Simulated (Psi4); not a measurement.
Here is a job for Psi4.
```
memory 2 GB

molecule {
0 1
C     0.02026430    0.75833993    0.00748046
C    -0.02026430   -0.75833993   -0.00748046
O     1.03960208    1.38537393    0.03158832
H    -2.97776851    2.16855473   -0.03287668
O    -1.03960208   -1.38537393   -0.03158832
H     0.97907997   -1.22841153    0.00597192
}

set {
  basis cc-pvdz
  stability_analysis check
  scf_type pk
}

energy('scf')
print_variables()
```

**Question.** What does this run give for the total energy, dipole moment?

**Answer.** 
The total energy comes out as -452.669354 Ry and the dipole moment comes out as 4.42 D. The molecule is glyoxal with one C–H bond stretched to three times its length, not its equilibrium structure. Restricted Hartree–Fock keeps the electrons of the broken bond paired, which mixes in too much ionic character, so neither value describes real separation into two radicals.
